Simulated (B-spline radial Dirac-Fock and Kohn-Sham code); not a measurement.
**Dipole and non-dipole photoemission parameters of Hs⁶⁺ 6p3/2**

System: Hs⁶⁺, [Rn] 5f14 6d2 (predicted ground configuration); threshold 118.7 eV (orbital energy of the model). Method: Dirac-Hartree-Slater photoionisation with a Latter tail; cross sections with all multipoles, angular parameters from the dipole term and its interference with E2. Computed with a B-spline atomic structure program.

Input of the calculation (task.json; shells as n, l, electrons):

```json
{"items": [{
  "Z": 108,
  "q": 6,
  "cfg": [[1, 0, 2], [2, 0, 2], [2, 1, 6], [3, 0, 2], [3, 1, 6], [3, 2, 10], [4, 0, 2], [4, 1, 6], [4, 2, 10], [4, 3, 14], [5, 0, 2], [5, 1, 6], [5, 2, 10], [5, 3, 14], [6, 0, 2], [6, 1, 6], [6, 2, 2]],
  "A": 269,
  "rrms": 5.9666,
  "do": "xps",
  "hv": [56.7, 60, 80, 83.2, 92.9, 150, 169.0, 213.0, 246.0, 250.0, 289.0, 304.0, 330.0, 332.0, 333.0, 524.0, 931.0, 1000, 1810.0, 1980.0, 2000, 2470.0, 2530.0, 4020.0, 4100.0, 5414.7, 12000, 12300.0, 13000.0, 15000]
}]}
```

Run with: `python xray2_run.py task.json out`

```
hν (eV)  σ (kb)       β       γ       δ
    150     244   0.126   0.273  -0.023
    169     194  -0.142   0.194  -0.013
    213     133  -0.439   0.031   0.013
    246     108  -0.480  -0.039   0.029
    250     106  -0.480  -0.045   0.031
    289    87.3  -0.445  -0.079   0.044
    304    81.8  -0.421  -0.084   0.047
    330    73.7  -0.372  -0.085   0.052
    332    73.2  -0.368  -0.084   0.052
    333    72.9  -0.366  -0.084   0.053
    524       ?       ?       ?       ?
    931    19.6   0.570   0.282   0.036
   1000    17.8   0.628   0.305   0.032
   1810    7.44   1.051   0.376   0.000
   1980    6.45   1.104   0.363  -0.004
   2000    6.35   1.110   0.361  -0.005
   2470    4.50   1.224   0.307  -0.011
   2530    4.32   1.236   0.299  -0.012
   4020    1.94   1.442   0.109  -0.012
   4100    1.88   1.449   0.101  -0.012
 5414.7    1.12   1.546   0.000  -0.004
  12000   0.223   1.735   0.152   0.036
  12300   0.212   1.739   0.173   0.037
  13000   0.188   1.747   0.223   0.040
  15000   0.136   1.765   0.380   0.048
```

Question: Give the values at 524 eV.

Answer: σ = 41.6 kb, β = 0.039, γ = 0.037, δ = 0.059.
